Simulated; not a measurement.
A short molecular-dynamics run on CH6BNO (`BNCO`).

```yaml
crystal:
  periodic: [false, false, false]
  atoms:
    - {symbol: B, position_ang: [-1.087767, 0.980714, -0.543655]}
    - {symbol: N, position_ang: [-0.093618, 0.544142, 0.318993]}
    - {symbol: C, position_ang: [0.366089, -0.810080, 0.472672]}
    - {symbol: O, position_ang: [1.704825, -0.973934, 0.088670]}
    - {symbol: H, position_ang: [-1.641958, 0.172661, -1.233422]}
    - {symbol: H, position_ang: [-1.361510, 2.144327, -0.576459]}
    - {symbol: H, position_ang: [0.401937, 1.203237, 0.902055]}
    - {symbol: H, position_ang: [-0.310641, -1.449787, -0.103804]}
    - {symbol: H, position_ang: [0.330560, -1.113498, 1.521902]}
    - {symbol: H, position_ang: [1.775185, -0.748883, -0.843953]}
basis:
  gaussian: {orbitals: "6-31G*"}
hamiltonian: {xc: {name: revPBE}}
md: {timestep: 0.5 fs, n_steps: 30, ensemble: nvt_langevin, temperature: 1000, initial_velocities: maxwell_boltzmann, friction: 0.01, seed: 932}
```

```sh
$ dft run in.yaml --threads 2 --pin off --events-out ev --progress --plain --max-ram 4352MiB
```

```csv
step,time (fs),potential energy (eV),kinetic (eV),T (K),conserved (eV)
0,0.0,-5346.6958,1.1633,900,–
1,0.5,-5346.6617,1.1551,894,–
2,1.0,-5346.5930,1.1183,865,–
3,1.5,-5346.5088,0.9849,762,–
4,2.0,-5346.4326,0.8574,663,–
5,2.5,-5346.3826,0.9172,710,–
6,3.0,-5346.3562,0.9573,741,–
7,3.5,-5346.3404,0.9727,753,–
8,4.0,-5346.3225,0.9458,732,–
9,4.5,-5346.3012,0.8637,668,–
10,5.0,-5346.2753,0.8923,690,–
11,5.5,-5346.2403,0.8734,676,–
12,6.0,-5346.1960,0.7868,609,–
13,6.5,-5346.1489,0.7159,554,–
14,7.0,-5346.1104,0.6547,507,–
15,7.5,-5346.0826,0.5806,449,–
16,8.0,-5346.0667,0.5514,427,–
17,8.5,-5346.0664,0.5880,455,–
18,9.0,-5346.0769,0.5648,437,–
19,9.5,-5346.1035,0.5992,464,–
20,10.0,-5346.1478,0.6579,509,–
21,10.5,-5346.2054,0.6849,530,–
22,11.0,-5346.2700,0.7176,555,–
23,11.5,-5346.3255,0.7863,608,–
24,12.0,-5346.3564,0.8085,625,–
25,12.5,-5346.3547,0.7690,595,–
26,13.0,-5346.3300,0.7238,560,–
27,13.5,-5346.2998,0.7156,554,–
28,14.0,-5346.2733,0.6757,523,–
29,14.5,-5346.2542,0.7051,545,–
30,15.0,-5346.2488,0.6428,497,–
```

Velocities are drawn at the set temperature; a run this short doesn't reach equilibrium.

Frames (Å, forces in eV/Å):

```xyz
10
time=0.0 fs
B    -1.088    0.981   -0.544   -0.423    0.239   -0.348
N    -0.094    0.544    0.319   -0.116    0.091    0.078
C     0.366   -0.810    0.473   -0.073   -0.272   -0.042
O     1.705   -0.974    0.089    0.862   -0.369    0.770
H    -1.642    0.173   -1.233   -0.132   -0.167   -0.154
H    -1.362    2.144   -0.576   -0.062    0.273   -0.018
H     0.402    1.203    0.902    0.308    0.365    0.330
H    -0.311   -1.450   -0.104   -0.321   -0.235   -0.168
H     0.331   -1.113    1.522   -0.002   -0.136    0.388
H     1.775   -0.749   -0.844   -0.041    0.210   -0.835
10
time=0.5 fs
B    -1.082    0.975   -0.547   -0.359    0.652   -0.272
N    -0.092    0.551    0.321    0.021   -0.075    0.149
C     0.363   -0.807    0.469   -0.372   -0.436   -0.865
O     1.701   -0.977    0.093    0.817   -0.453    1.052
H    -1.616    0.176   -1.246   -0.250   -0.322   -0.268
H    -1.351    2.143   -0.570   -0.105    0.209   -0.057
H     0.407    1.206    0.909    0.221    0.312    0.260
H    -0.335   -1.457   -0.112    0.119    0.159    0.139
H     0.340   -1.106    1.497   -0.134   -0.350    1.156
H     1.773   -0.769   -0.835    0.041    0.304   -1.292
10
time=1.0 fs
B    -1.077    0.969   -0.550   -0.302    1.016   -0.203
N    -0.091    0.557    0.324    0.144   -0.293    0.187
C     0.360   -0.804    0.465   -0.629   -0.489   -1.664
O     1.698   -0.981    0.097    0.801   -0.474    1.090
H    -1.591    0.178   -1.258   -0.351   -0.460   -0.371
H    -1.341    2.140   -0.564   -0.156    0.179   -0.099
H     0.412    1.208    0.916    0.154    0.282    0.212
H    -0.359   -1.463   -0.120    0.498    0.488    0.394
H     0.351   -1.098    1.473   -0.264   -0.585    1.966
H     1.772   -0.787   -0.829    0.106    0.336   -1.513
10
time=1.5 fs
B    -1.071    0.964   -0.553   -0.267    1.366   -0.142
N    -0.090    0.564    0.327    0.246   -0.514    0.210
C     0.356   -0.802    0.461   -0.822   -0.488   -2.341
O     1.695   -0.985    0.102    0.825   -0.441    0.852
H    -1.567    0.178   -1.271   -0.427   -0.566   -0.451
H    -1.331    2.138   -0.558   -0.201    0.125   -0.144
H     0.418    1.211    0.922    0.090    0.254    0.168
H    -0.380   -1.470   -0.128    0.798    0.755    0.600
H     0.362   -1.091    1.454   -0.383   -0.801    2.696
H     1.772   -0.803   -0.828    0.141    0.310   -1.448
10
time=2.0 fs
B    -1.066    0.958   -0.557   -0.252    1.678   -0.102
N    -0.088    0.571    0.330    0.319   -0.728    0.215
C     0.353   -0.799    0.458   -0.962   -0.507   -2.754
O     1.691   -0.989    0.107    0.895   -0.369    0.402
H    -1.544    0.178   -1.286   -0.472   -0.635   -0.497
H    -1.322    2.137   -0.553   -0.240    0.060   -0.189
H     0.422    1.213    0.929    0.036    0.238    0.135
H    -0.396   -1.475   -0.135    1.020    0.959    0.762
H     0.372   -1.086    1.441   -0.483   -0.942    3.167
H     1.774   -0.818   -0.831    0.137    0.245   -1.138
10
time=2.5 fs
B    -1.060    0.953   -0.560   -0.257    1.935   -0.096
N    -0.087    0.577    0.333    0.352   -0.957    0.179
C     0.350   -0.797    0.454   -1.019   -0.577   -2.714
O     1.688   -0.993    0.112    0.980   -0.284   -0.169
H    -1.522    0.178   -1.302   -0.492   -0.668   -0.510
H    -1.314    2.135   -0.549   -0.278    0.005   -0.229
H     0.424    1.215    0.935    0.010    0.240    0.128
H    -0.408   -1.479   -0.142    1.161    1.108    0.869
H     0.379   -1.082    1.435   -0.572   -0.968    3.230
H     1.777   -0.834   -0.836    0.113    0.166   -0.688
10
time=3.0 fs
B    -1.054    0.948   -0.564   -0.272    2.163   -0.115
N    -0.085    0.584    0.336    0.330   -1.202    0.078
C     0.346   -0.794    0.448   -0.983   -0.720   -2.191
O     1.685   -0.996    0.118    1.058   -0.203   -0.787
H    -1.497    0.175   -1.320   -0.495   -0.668   -0.495
H    -1.307    2.133   -0.546   -0.312   -0.064   -0.269
H     0.425    1.218    0.942    0.020    0.270    0.160
H    -0.417   -1.483   -0.146    1.241    1.217    0.934
H     0.387   -1.078    1.439   -0.669   -0.884    2.876
H     1.780   -0.849   -0.843    0.084    0.091   -0.191
10
time=3.5 fs
B    -1.049    0.943   -0.567   -0.294    2.328   -0.168
N    -0.083    0.590    0.339    0.261   -1.456   -0.069
C     0.341   -0.791    0.442   -0.871   -0.920   -1.329
O     1.683   -1.000    0.123    1.127   -0.131   -1.401
H    -1.472    0.172   -1.339   -0.478   -0.619   -0.436
H    -1.300    2.132   -0.544   -0.351   -0.129   -0.310
H     0.424    1.219    0.948    0.058    0.333    0.227
H    -0.422   -1.485   -0.150    1.271    1.288    0.966
H     0.395   -1.074    1.449   -0.784   -0.721    2.219
H     1.782   -0.862   -0.851    0.059    0.026    0.301
10
time=4.0 fs
B    -1.044    0.939   -0.571   -0.345    2.419   -0.279
N    -0.082    0.597    0.343    0.209   -1.697   -0.207
C     0.337   -0.789    0.436   -0.705   -1.093   -0.336
O     1.680   -1.002    0.129    1.175   -0.081   -1.925
H    -1.448    0.166   -1.361   -0.430   -0.511   -0.316
H    -1.294    2.131   -0.540   -0.391   -0.180   -0.353
H     0.423    1.221    0.954    0.088    0.386    0.285
H    -0.424   -1.484   -0.155    1.254    1.311    0.979
H     0.402   -1.070    1.464   -0.903   -0.538    1.435
H     1.782   -0.877   -0.857    0.048   -0.016    0.717
10
time=4.5 fs
B    -1.038    0.935   -0.575   -0.394    2.454   -0.400
N    -0.080    0.602    0.346    0.202   -1.859   -0.294
C     0.333   -0.786    0.430   -0.501   -1.198    0.683
O     1.678   -1.005    0.135    1.195   -0.059   -2.294
H    -1.428    0.161   -1.383   -0.365   -0.384   -0.164
H    -1.289    2.128   -0.538   -0.430   -0.203   -0.395
H     0.424    1.224    0.961    0.064    0.374    0.275
H    -0.422   -1.479   -0.159    1.183    1.275    0.956
H     0.405   -1.067    1.482   -1.004   -0.365    0.626
H     1.781   -0.891   -0.861    0.051   -0.035    1.007
10
time=5.0 fs
B    -1.033    0.931   -0.580   -0.423    2.424   -0.513
N    -0.079    0.607    0.349    0.210   -1.935   -0.346
C     0.329   -0.785    0.425   -0.245   -1.222    1.689
O     1.676   -1.008    0.140    1.196   -0.051   -2.566
H    -1.409    0.157   -1.407   -0.290   -0.245    0.012
H    -1.285    2.124   -0.537   -0.464   -0.198   -0.429
H     0.425    1.226    0.971   -0.007    0.307    0.206
H    -0.417   -1.472   -0.161    1.041    1.168    0.874
H     0.404   -1.065    1.504   -1.076   -0.206   -0.157
H     1.780   -0.905   -0.863    0.058   -0.044    1.231
10
time=5.5 fs
B    -1.028    0.928   -0.584   -0.439    2.342   -0.645
N    -0.077    0.612    0.352    0.189   -2.011   -0.421
C     0.325   -0.784    0.420    0.056   -1.144    2.614
O     1.674   -1.011    0.145    1.181   -0.051   -2.722
H    -1.390    0.151   -1.431   -0.213   -0.087    0.213
H    -1.284    2.119   -0.538   -0.492   -0.184   -0.454
H     0.425    1.227    0.981   -0.059    0.264    0.156
H    -0.408   -1.461   -0.161    0.817    0.990    0.725
H     0.401   -1.066    1.526   -1.112   -0.074   -0.829
H     1.778   -0.917   -0.864    0.071   -0.044    1.363
10
time=6.0 fs
B    -1.023    0.925   -0.589   -0.400    2.240   -0.733
N    -0.076    0.616    0.356    0.136   -2.092   -0.522
C     0.322   -0.783    0.415    0.385   -0.978    3.428
O     1.671   -1.014    0.149    1.172   -0.061   -2.746
H    -1.369    0.145   -1.454   -0.158    0.046    0.385
H    -1.282    2.114   -0.542   -0.527   -0.145   -0.474
H     0.423    1.228    0.993   -0.096    0.234    0.120
H    -0.397   -1.450   -0.159    0.519    0.755    0.508
H     0.394   -1.068    1.546   -1.115    0.034   -1.351
H     1.777   -0.929   -0.861    0.085   -0.033    1.383
10
time=6.5 fs
B    -1.019    0.923   -0.594   -0.309    2.137   -0.751
N    -0.074    0.620    0.360    0.068   -2.112   -0.624
C     0.319   -0.781    0.410    0.720   -0.753    4.117
O     1.669   -1.016    0.152    1.176   -0.082   -2.680
H    -1.348    0.140   -1.474   -0.125    0.142    0.517
H    -1.281    2.108   -0.546   -0.560   -0.094   -0.489
H     0.420    1.230    1.005   -0.149    0.176    0.059
H    -0.385   -1.439   -0.156    0.181    0.480    0.243
H     0.385   -1.073    1.561   -1.095    0.119   -1.718
H     1.778   -0.941   -0.856    0.093   -0.012    1.325
10
time=7.0 fs
B    -1.015    0.921   -0.600   -0.185    2.014   -0.731
N    -0.073    0.623    0.365   -0.017   -2.081   -0.733
C     0.316   -0.780    0.407    1.035   -0.499    4.671
O     1.667   -1.019    0.156    1.176   -0.111   -2.493
H    -1.327    0.136   -1.492   -0.107    0.215    0.622
H    -1.283    2.102   -0.553   -0.587   -0.029   -0.493
H     0.417    1.232    1.017   -0.203    0.107   -0.010
H    -0.374   -1.428   -0.152   -0.170    0.188   -0.046
H     0.373   -1.078    1.571   -1.048    0.179   -1.946
H     1.779   -0.954   -0.849    0.105    0.016    1.160
10
time=7.5 fs
B    -1.011    0.920   -0.605   -0.056    1.869   -0.700
N    -0.072    0.626    0.369   -0.077   -2.029   -0.804
C     0.314   -0.779    0.406    1.340   -0.209    5.101
O     1.665   -1.021    0.158    1.169   -0.147   -2.147
H    -1.306    0.133   -1.509   -0.098    0.268    0.706
H    -1.285    2.095   -0.560   -0.617    0.068   -0.494
H     0.413    1.235    1.030   -0.266    0.028   -0.094
H    -0.364   -1.417   -0.147   -0.533   -0.121   -0.350
H     0.359   -1.083    1.576   -0.985    0.223   -2.074
H     1.780   -0.967   -0.838    0.123    0.050    0.856
10
time=8.0 fs
B    -1.008    0.918   -0.610    0.081    1.751   -0.643
N    -0.072    0.628    0.373   -0.087   -1.885   -0.784
C     0.313   -0.779    0.405    1.622    0.056    5.393
O     1.663   -1.023    0.160    1.136   -0.181   -1.664
H    -1.284    0.131   -1.523   -0.107    0.289    0.751
H    -1.289    2.087   -0.567   -0.641    0.154   -0.488
H     0.407    1.238    1.045   -0.371   -0.113   -0.246
H    -0.355   -1.406   -0.145   -0.864   -0.411   -0.638
H     0.345   -1.089    1.577   -0.914    0.255   -2.117
H     1.783   -0.978   -0.825    0.146    0.083    0.435
10
time=8.5 fs
B    -1.005    0.917   -0.614    0.252    1.625   -0.543
N    -0.070    0.629    0.377   -0.128   -1.645   -0.763
C     0.311   -0.778    0.406    1.828    0.236    5.534
O     1.662   -1.025    0.161    1.078   -0.208   -1.061
H    -1.260    0.130   -1.534   -0.133    0.279    0.753
H    -1.295    2.079   -0.578   -0.658    0.248   -0.467
H     0.400    1.243    1.060   -0.475   -0.283   -0.415
H    -0.348   -1.396   -0.145   -1.115   -0.630   -0.866
H     0.329   -1.094    1.572   -0.840    0.265   -2.067
H     1.784   -0.988   -0.811    0.192    0.113   -0.105
10
time=9.0 fs
B    -1.002    0.916   -0.620    0.442    1.439   -0.428
N    -0.069    0.628    0.380   -0.243   -1.407   -0.830
C     0.310   -0.778    0.407    1.929    0.329    5.520
O     1.660   -1.028    0.162    1.014   -0.230   -0.364
H    -1.236    0.128   -1.544   -0.162    0.273    0.747
H    -1.303    2.070   -0.591   -0.675    0.366   -0.440
H     0.391    1.249    1.071   -0.523   -0.404   -0.510
H    -0.344   -1.389   -0.146   -1.270   -0.758   -1.018
H     0.314   -1.099    1.563   -0.763    0.253   -1.939
H     1.785   -0.997   -0.795    0.253    0.138   -0.739
10
time=9.5 fs
B    -1.000    0.915   -0.625    0.610    1.247   -0.321
N    -0.069    0.628    0.384   -0.436   -1.241   -1.028
C     0.309   -0.777    0.410    1.892    0.315    5.294
O     1.659   -1.030    0.163    0.949   -0.243    0.326
H    -1.215    0.125   -1.553   -0.182    0.275    0.751
H    -1.313    2.060   -0.604   -0.679    0.465   -0.409
H     0.380    1.253    1.077   -0.489   -0.419   -0.478
H    -0.341   -1.385   -0.148   -1.303   -0.767   -1.061
H     0.296   -1.100    1.552   -0.666    0.209   -1.734
H     1.787   -1.004   -0.782    0.306    0.158   -1.339
10
time=10.0 fs
B    -0.997    0.915   -0.631    0.742    1.071   -0.221
N    -0.068    0.626    0.389   -0.686   -1.141   -1.329
C     0.309   -0.776    0.414    1.743    0.217    4.856
O     1.657   -1.033    0.165    0.909   -0.243    0.887
H    -1.197    0.124   -1.560   -0.192    0.261    0.738
H    -1.327    2.051   -0.620   -0.668    0.553   -0.365
H     0.366    1.253    1.082   -0.381   -0.323   -0.330
H    -0.340   -1.383   -0.153   -1.242   -0.686   -1.013
H     0.277   -1.100    1.537   -0.561    0.124   -1.433
H     1.787   -1.012   -0.772    0.337    0.168   -1.790
10
time=10.5 fs
B    -0.993    0.914   -0.636    0.827    0.939   -0.127
N    -0.068    0.624    0.393   -0.918   -1.041   -1.620
C     0.309   -0.775    0.419    1.518    0.076    4.233
O     1.656   -1.036    0.166    0.915   -0.235    1.169
H    -1.179    0.124   -1.565   -0.200    0.218    0.694
H    -1.344    2.042   -0.639   -0.635    0.608   -0.307
H     0.350    1.251    1.087   -0.258   -0.189   -0.153
H    -0.339   -1.381   -0.160   -1.111   -0.553   -0.900
H     0.260   -1.098    1.521   -0.468    0.007   -1.026
H     1.788   -1.020   -0.768    0.331    0.170   -1.964
10
time=11.0 fs
B    -0.989    0.915   -0.640    0.881    0.866   -0.028
N    -0.069    0.622    0.396   -1.099   -0.913   -1.846
C     0.309   -0.774    0.425    1.243   -0.063    3.411
O     1.655   -1.038    0.167    0.974   -0.226    1.080
H    -1.162    0.125   -1.567   -0.214    0.149    0.614
H    -1.363    2.033   -0.659   -0.584    0.626   -0.244
H     0.335    1.248    1.091   -0.157   -0.065    0.004
H    -0.342   -1.377   -0.168   -0.923   -0.391   -0.733
H     0.243   -1.095    1.502   -0.396   -0.150   -0.490
H     1.787   -1.027   -0.769    0.275    0.168   -1.770
10
time=11.5 fs
B    -0.985    0.915   -0.645    0.925    0.837    0.080
N    -0.070    0.619    0.398   -1.244   -0.777   -2.026
C     0.310   -0.773    0.431    0.928   -0.182    2.401
O     1.654   -1.041    0.169    1.072   -0.223    0.726
H    -1.142    0.127   -1.568   -0.234    0.060    0.511
H    -1.384    2.025   -0.679   -0.523    0.614   -0.178
H     0.319    1.245    1.096   -0.072    0.052    0.149
H    -0.346   -1.374   -0.177   -0.687   -0.207   -0.518
H     0.227   -1.094    1.483   -0.342   -0.343    0.157
H     1.786   -1.032   -0.776    0.178    0.168   -1.301
10
time=12.0 fs
B    -0.981    0.915   -0.650    0.933    0.872    0.198
N    -0.071    0.617    0.401   -1.363   -0.658   -2.187
C     0.311   -0.773    0.438    0.615   -0.270    1.242
O     1.653   -1.043    0.170    1.174   -0.226    0.271
H    -1.123    0.131   -1.569   -0.254   -0.053    0.380
H    -1.406    2.017   -0.699   -0.444    0.565   -0.109
H     0.304    1.241    1.101    0.009    0.182    0.300
H    -0.352   -1.371   -0.186   -0.421   -0.012   -0.275
H     0.210   -1.092    1.464   -0.301   -0.571    0.889
H     1.787   -1.036   -0.785    0.053    0.172   -0.709
10
time=12.5 fs
B    -0.976    0.915   -0.656    0.903    0.985    0.347
N    -0.072    0.614    0.403   -1.440   -0.563   -2.299
C     0.312   -0.773    0.445    0.350   -0.319    0.002
O     1.652   -1.045    0.171    1.257   -0.232   -0.174
H    -1.105    0.135   -1.567   -0.270   -0.203    0.204
H    -1.428    2.011   -0.718   -0.348    0.484   -0.041
H     0.289    1.234    1.108    0.070    0.306    0.430
H    -0.359   -1.370   -0.194   -0.157    0.178   -0.034
H     0.193   -1.090    1.446   -0.282   -0.817    1.674
H     1.789   -1.040   -0.796   -0.083    0.180   -0.109
10
time=13.0 fs
B    -0.971    0.915   -0.661    0.838    1.174    0.521
N    -0.074    0.611    0.404   -1.467   -0.431   -2.329
C     0.313   -0.773    0.452    0.114   -0.397   -1.112
O     1.652   -1.047    0.172    1.313   -0.234   -0.568
H    -1.089    0.140   -1.564   -0.280   -0.364    0.009
H    -1.451    2.005   -0.736   -0.227    0.349    0.024
H     0.274    1.227    1.117    0.090    0.374    0.484
H    -0.366   -1.370   -0.203    0.105    0.362    0.214
H     0.176   -1.092    1.433   -0.273   -1.022    2.312
H     1.793   -1.043   -0.807   -0.212    0.188    0.445
10
time=13.5 fs
B    -0.967    0.915   -0.667    0.730    1.405    0.687
N    -0.076    0.609    0.405   -1.469   -0.247   -2.312
C     0.313   -0.772    0.458   -0.086   -0.507   -1.888
O     1.652   -1.050    0.172    1.340   -0.233   -0.888
H    -1.075    0.144   -1.563   -0.277   -0.517   -0.174
H    -1.476    2.002   -0.753   -0.074    0.164    0.095
H     0.258    1.222    1.127    0.085    0.393    0.483
H    -0.373   -1.369   -0.210    0.321    0.488    0.419
H     0.159   -1.094    1.428   -0.248   -1.142    2.660
H     1.795   -1.046   -0.818   -0.322    0.196    0.917
10
time=14.0 fs
B    -0.963    0.915   -0.673    0.587    1.672    0.853
N    -0.078    0.606    0.405   -1.460   -0.031   -2.273
C     0.314   -0.772    0.464   -0.266   -0.645   -2.318
O     1.653   -1.052    0.174    1.331   -0.234   -1.083
H    -1.064    0.150   -1.563   -0.266   -0.676   -0.357
H    -1.502    1.999   -0.770    0.104   -0.050    0.169
H     0.241    1.217    1.137    0.072    0.386    0.457
H    -0.379   -1.364   -0.216    0.488    0.551    0.567
H     0.142   -1.097    1.427   -0.195   -1.178    2.740
H     1.795   -1.052   -0.825   -0.397    0.205    1.245
10
time=14.5 fs
B    -0.959    0.915   -0.680    0.425    1.947    1.005
N    -0.080    0.602    0.405   -1.438    0.236   -2.182
C     0.315   -0.771    0.469   -0.442   -0.849   -2.434
O     1.653   -1.054    0.175    1.293   -0.234   -1.189
H    -1.053    0.155   -1.564   -0.251   -0.816   -0.525
H    -1.528    1.999   -0.786    0.297   -0.285    0.240
H     0.222    1.214    1.148    0.043    0.334    0.379
H    -0.385   -1.360   -0.220    0.619    0.578    0.667
H     0.124   -1.101    1.431   -0.101   -1.123    2.571
H     1.793   -1.057   -0.830   -0.445    0.213    1.468
10
time=15.0 fs
B    -0.955    0.915   -0.686    0.260    2.170    1.110
N    -0.082    0.599    0.406   -1.397    0.539   -2.022
C     0.315   -0.771    0.474   -0.605   -1.093   -2.235
O     1.654   -1.056    0.176    1.221   -0.230   -1.198
H    -1.041    0.159   -1.569   -0.231   -0.910   -0.642
H    -1.553    1.999   -0.800    0.483   -0.504    0.303
H     0.202    1.212    1.159   -0.005    0.223    0.235
H    -0.389   -1.354   -0.221    0.703    0.562    0.712
H     0.106   -1.108    1.441    0.039   -0.976    2.159
H     1.790   -1.063   -0.833   -0.468    0.218    1.578
```

Run time 33 s (2 threads of an Arm Neoverse V1 on a shared host); peak host memory 0.38 GiB.
